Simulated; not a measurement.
# Worked example: the barrier

An elementary step of C$_{2}$H$_{7}$ClSi, closed shell (C₂H₇ClSi (CC[SiH2]Cl) → SiH₃Cl ([SiH3][Cl]) + C₂H₄ (C=C); bonds formed: Si1–H4; bonds broken: Si1–C2, C3–H4). “Start” is the structure reached by relaxing down from the saddle towards the reactants; PBE0-D4/def2-TZVP structures. The saddle:

```tsv
atom	x (Å)	y (Å)	z (Å)
Si1	-0.6404	0.9382	0.0232
C2	1.1243	-0.2661	-0.2637
C3	0.1795	-1.2138	0.1471
H4	-1.2220	-0.4897	0.4130
H5	-0.8673	0.6772	-1.4129
H6	-0.1033	1.1302	1.3858
Cl7	-1.6377	2.8134	-0.0085
H8	1.8721	0.0716	0.4410
H9	1.3945	-0.2110	-1.3095
H10	0.1889	-1.5840	1.1665
H11	-0.2884	-1.8661	-0.5821
```

Computed with an electronic-structure code (basis: def2-TZVPP and def2-QZVPP); correlated methods freeze the cores.

Energies in eV:

| quantity | saddle | start |
| --- | --- | --- |
| Hartree–Fock, triple zeta (X = 3) | -22536.85603 | -22540.78622 |
| Hartree–Fock, quadruple zeta (X = 4) | -22537.55197 | -22541.48728 |
| MP2 correlation, X = 3 | -18.90776 | -18.23554 |
| MP2 correlation, X = 4 | -20.31600 | -19.63657 |
| CCSD(T) correlation, X = 3 | -21.24313 | -20.55675 |

Question: Work out the barrier at the basis limit: extrapolate Hartree–Fock as E(X) = E∞ + A exp(−7.88 √X) and the MP2 correlation as E(X) = E∞ + B X^−2.97 (the exponents that Neese and Valeev fitted for def2-TZVPP and QZVPP), then add CCSD(T) − MP2 in triple zeta.

Answer: Each step is linear, so take the differences first (saddle − start): Hartree–Fock 3.93019 (X = 3) and 3.93531 (X = 4); MP2 correlation -0.67222 and -0.67943; CCSD(T) correlation -0.68638.
Two points give E∞ = E(4) + w [E(4) − E(3)], with w = 1/(exp(7.88 (2 − √3)) − 1) = 0.1377 for Hartree–Fock and w = 1/((4/3)^2.97 − 1) = 0.7407 for the correlation.
Hartree–Fock: 3.93531 + 0.1377 × 0.00512 = 3.9360 eV.
MP2 correlation: -0.67943 + 0.7407 × (-0.00721) = -0.6848 eV.
CCSD(T) − MP2: -0.68638 − (-0.67222) = -0.0142 eV.
Sum: 3.9360 + (-0.6848) + (-0.0142) = 3.2370 eV, or 74.65 kcal/mol. Plain CCSD(T) in triple zeta gives 3.2438 eV, so the larger basis shifts the result by -0.0068 eV.

No T1 diagnostic of these runs exceeds 0.015.

Labels in which every atom is bracketed show which atoms are joined, not bond orders.

For scale, one of the runs: CCSD(T)/def2-TZVPP, 244 basis functions, launched by `dft run in.yaml --threads 4 --pin off --events-out ev --progress --plain --max-ram 9574MiB`. The run took 86 s on 4 CPU threads of an Arm Neoverse V2 (shared host), with 4.6 GiB of host memory at its peak.
